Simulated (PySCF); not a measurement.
Species: `C1=CC2=NC=CC3=NC=CC(=C1)N23`, charge 0, multiplicity 1, gas phase. Level: ωB97X-D3(BJ)/def2-TZVP // B3LYP-D3(BJ)/def2-SVP (PySCF).  1 Ha = 27.2114 eV.

```
state (all at the geometry of the parent)  total energy (Ha)
-----------------------------------------  -----------------
parent, N electrons                               -549.93384
N − 1 electrons                                   -549.68379
N + 1 electrons                                   -549.95042
```

The lowest singlet excitation (Tamm–Dancoff, same level and geometry) is 2.17 eV; the HOMO lies at -7.08 eV against the vacuum level. Excitations are Tamm–Dancoff values on a coarser integration grid. The basis has no diffuse functions, so Rydberg states are missing or too high.

**Question.** Work out the vertical ionisation energy, the vertical electron affinity and the fundamental gap. How much is the lowest singlet exciton bound, and how far is −ε(HOMO) from the ionisation energy?

**Answer.** IE = E(N − 1) − E(N) = 0.25005 Ha = 6.80 eV. EA = E(N) − E(N + 1) = 0.01658 Ha = 0.45 eV. Both are measured against an electron at rest far away. Fundamental gap IE − EA = 6.35 eV. The basis has no diffuse functions, which puts the anion too high, so the affinity is too small and the gap too large. Exciton binding = fundamental gap − S1 = 6.35 − 2.17 = 4.18 eV for the lone molecule; screening in a film lowers it. IE − (−ε(HOMO)) = 6.80 − 7.08 = -0.28 eV, which is zero for the exact functional.
